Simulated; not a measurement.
Coulomb parameter of the 5f shell of the curium ion Cm2+ in the model configuration [Rn] 5f7 7s1, as a second difference U = [E(n + 0.5) + E(n - 0.5) - 2 E(n)] / (0.5)^2 with all orbitals relaxed. "Bare": the charge of the atom changes with n. "Screened": the 7s shell takes up the change at fixed total charge, which measures U(5f,5f) + U(7s,7s) - 2 U(5f,7s). All-electron calculation, scalar-relativistic Kohn-Sham, r2SCAN, spin-unpolarised, spherical densities, finite nucleus; meta-GGA in the generalised Kohn-Sham scheme; Fermi nuclear charge, rms radius 5.8153 fm. Program: a radial shooting solver on a logarithmic mesh with Libxc functionals.

[
 {"case": "start", "configuration": "[Rn] 5f7 7s1", "E - E(n) (eV)": "0.000"},
 {"case": "bare +0.5", "configuration": "[Rn] 5f7.5 7s1", "E - E(n) (eV)": "-9.438"},
 {"case": "bare -0.5", "configuration": "[Rn] 5f6.5 7s1", "E - E(n) (eV)": "12.892"},
 {"case": "screened +0.5", "configuration": "[Rn] 5f7.5 7s0.5", "E - E(n) (eV)": "-2.502"},
 {"case": "screened -0.5", "configuration": "[Rn] 5f6.5 7s1.5", "E - E(n) (eV)": "3.429"}
]

U(bare) = 13.815 eV, U(screened by 7s) = 3.708 eV, against the Slater integral F0(5f,5f) = 20.578 eV with frozen orbitals.

Time and hardware: 5 timed runs behind this needed 0.22 to 0.28 s of wall time each (median 0.23 s), on one thread (processor not recorded).
